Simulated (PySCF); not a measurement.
The numbers below are computed, except where a source is named.
**C2H6ClGeO**

C2H6ClGeO is a small molecule (built as: C site whose three back bonds go to CH3, GeH3, Cl; end group O), neutral, doublet. The structure, one conformer, was relaxed in the gas phase by PBE0-D3(BJ)/def2-SVP. No frequency run checks that it is a minimum.

SMILES: C[C]([O])(Cl)[GeH3]

```xyz
11

C    -0.463    0.160    0.582
C    -0.190    1.455   -0.164
Ge    0.397   -1.477   -0.404
Cl    0.663    0.138    2.119
O    -1.633   -0.250    0.748
H    -0.564    2.289    0.450
H    -0.740    1.444   -1.117
H     0.882    1.602   -0.342
H    -0.383   -1.610   -1.722
H     1.865   -1.098   -0.648
H     0.221   -2.688    0.508
```
Atoms count from 1 in this order.

EPR values by unrestricted B3LYP, IGLO-III on C Cl O, def2-TZVP-core on Ge, pcH-1 on H (-core: s and p functions uncontracted, three tight s functions added).

Problem. Predict g and the largest hyperfine couplings. Where does the spin sit?

Solution. g = 2.0027, 2.0096, 2.0194. The spin sits on O5 (54 %, bonded to 1 C) by Mulliken populations.
```
atom  isotope  isotropic (MHz)  dipolar, principal values (MHz)
  O5      17O            -39.1               -167.4, 81.6, 85.9
 Ge3     73Ge            -88.3                -27.6, 13.3, 14.2
 H10       1H             64.5                   -3.8, 0.2, 3.6
  C2      13C             47.0                 -6.3, -5.4, 11.7
 Cl4     35Cl              7.7               -17.1, -13.3, 30.4
  C1      13C            -20.5                -15.9, -6.7, 22.6
```

Problem. How do the isotropic couplings move with BHandHLYP?

Solution. O5 -39.1 to -67.1 MHz, Ge3 -88.3 to -83.3 MHz, H10 64.5 to 63.8 MHz, C2 47.0 to 46.4 MHz.

Hyperfine couplings lack scalar relativity, which matters from Cu on.

The 2 runs behind this took 5.2 min in all, one thread each of Arm Neoverse V1 on a shared host, launched as `OMP_NUM_THREADS=1 python cluster_run.py task.json out`.
